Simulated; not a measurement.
`OC(F)([SiH3])[SeH]` + `OPO` → `OP(O)[SeH]` + `OC(F)[SiH3]`  (ligand exchange at the Se–C bond)

Gas-phase electronic energies from the program, PBE0-D4/def2-TZVP geometries. CCSD(T)/CBS adds triple-zeta CCSD(T) − MP2 to the extrapolated MP2 energy (def2 sets, frozen cores). DFT in def2-TZVPP. B3LYP here is the variant with VWN-RPA as its local correlation; programs differ in this. HSE06 is defined as in plane-wave codes. For Se outer-core shells are correlated without core-valence functions, which leaves a few kJ/mol of doubt a bond. Scalar relativity is left out up to krypton. Each species was taken in one conformer, which may not be the lowest.

| level | ΔE (kJ/mol) | difference from CCSD(T)/CBS |
| --- | --- | --- |
| LDA (SPW92) | -73.7 | -2.7 |
| PBE-D4 | -77.1 | -6.1 |
| revPBE-D4 | -76.3 | -5.3 |
| r2SCAN-D4 | -79.2 | -8.2 |
| B97M-V | -75.6 | -4.6 |
| PBE0-D4 | -77.5 | -6.5 |
| B3LYP-D4 | -77.0 | -6.0 |
| r2SCANh-D4 | -79.4 | -8.4 |
| r2SCAN0-D4 | -79.6 | -8.6 |
| HSE06-D4 | -77.8 | -6.8 |
| BHLYP-D4 | -76.7 | -5.7 |
| ωB97X-V | -69.1 | 1.9 |
| ωB97M-V | -71.6 | -0.6 |
| B2PLYP | -75.2 | -4.2 |
| PBE-QIDH | -74.1 | -3.1 |
| PBE | -78.9 | -7.9 |
| revPBE | -80.9 | -9.9 |
| BLYP | -80.4 | -9.4 |
| r2SCAN | -79.7 | -8.7 |
| PBE0 | -79.1 | -8.1 |
| B3LYP | -79.9 | -8.9 |
| r2SCAN0 | -80.2 | -9.2 |
| HSE06 | -79.4 | -8.4 |
| BHLYP | -79.1 | -8.1 |
| CAM-B3LYP | -74.6 | -3.6 |
| LC-ωPBE | -70.9 | 0.1 |
| RPA@PBE/def2-TZVPP | -60.1 | 10.9 |
| HF/def2-SVP | -76.5 | -5.5 |
| MP2/def2-SVP | -65.5 | 5.5 |
| CCSD/def2-SVP | -64.6 | 6.4 |
| HF/def2-TZVPP | -79.5 | -8.5 |
| MP2/def2-TZVPP | -67.2 | 3.8 |
| SCS-MP2/def2-TZVPP | -66.1 | 4.9 |
| CCSD/def2-TZVPP | -66.8 | 4.2 |
| CCSD(T)/def2-TZVPP | -65.7 | 5.3 |
| HF/def2-QZVPP | -80.2 | -9.2 |
| MP2/def2-QZVPP | -70.5 | 0.5 |
| SCS-MP2/def2-QZVPP | -69.2 | 1.8 |
| HF/CBS(def2) | -80.2 | -9.2 |
| CCSD/CBS(def2) | -72.1 | -1.1 |
| CCSD(T)/CBS | -71.0 | 0 |

Largest T1 diagnostic among the species: 0.013.

Leaving LDA and LC-ωPBE aside and taking each functional with its dispersion term where it has one, the values spread over 10.5 kJ/mol, from r2SCAN0-D4 to ωB97X-V. LDA lies +5.2 kJ/mol from PBE without D4. In def2-TZVPP, CCSD(T) changes the Hartree–Fock value by +13.9 kJ/mol (the triples alone add +1.1 kJ/mol) and MP2 changes it by +12.3 kJ/mol.

CCSD(T)/CBS has its own doubt, a few kJ/mol and more with outer-core shells, so smaller differences from it don't rank the levels.

Wall-clock times of runs on species here (6 to 10 atoms): revPBE-D4/def2-TZVPP single point (4 runs), 0.95 to 2.4 s each; PBE0-D4/def2-TZVPP single point (4 runs), 1.1 to 3.8 s each; r2SCAN-D4/def2-TZVPP single point (4 runs), 1.9 to 6 s each; B97M-V/def2-TZVPP single point (4 runs), 3.2 to 11 s each; MP2/def2-QZVPP single point (4 runs), 6 to 26 s each; PBE0-D4/def2-TZVP vibrational analysis (4 runs), 31 s to 2.7 min each. They ran on 2 to 4 threads of various AMD EPYC, Arm Neoverse and Intel Xeon processors. The hosts were shared, so the times are rough. The program was a development build.
